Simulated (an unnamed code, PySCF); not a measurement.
Here is a job for the unnamed code.
Unnamed-code input:
```yaml
crystal:
  periodic: [false, false, false]
  atoms:
    - {symbol: Al, position_ang: [1.71715213, 0.00333849, -0.11548338]}
    - {symbol: Al, position_ang: [-1.68837501, -0.00361759, 0.12500865]}
    - {symbol: Br, position_ang: [-0.02291585, 1.78139618, -0.45752693]}
    - {symbol: Cl, position_ang: [2.08897660, 0.00004350, 1.87081272]}
    - {symbol: Cl, position_ang: [2.81622403, 0.01114722, -1.80459514]}
    - {symbol: Br, position_ang: [-0.01360795, -1.78373263, -0.45021681]}
    - {symbol: Cl, position_ang: [-1.77749826, 0.00983099, 2.14378603]}
    - {symbol: Cl, position_ang: [-3.01360150, -0.01850979, -1.39326023]}
basis:
  gaussian:
    orbitals: STO-3G
hamiltonian:
  xc: b3lyp
accuracy: high
```

Task: Convert this to an input for PySCF.

Result: Several could match; the one computed here: 
```python
from pyscf import gto, scf, dft

mol = gto.Mole()
mol.atom = '''
    Al    1.717152    0.003338   -0.115483
    Al   -1.688375   -0.003618    0.125009
    Br   -0.022916    1.781396   -0.457527
    Cl    2.088977    0.000044    1.870813
    Cl    2.816224    0.011147   -1.804595
    Br   -0.013608   -1.783733   -0.450217
    Cl   -1.777498    0.009831    2.143786
    Cl   -3.013602   -0.018510   -1.393260
'''
mol.basis = 'sto-3g'
mol.charge = 0
mol.spin = 0
mol.verbose = 4
mol.build()

mf = dft.RKS(mol)
mf.xc = 'b3lyp'
mf.grids.atom_grid = (99, 590)
mf.grids.prune = None
mf.kernel()
```

Both were run: the unnamed code gave -7392.255427 Eh and PySCF -7392.255425 Eh, 0.001 mEh apart.
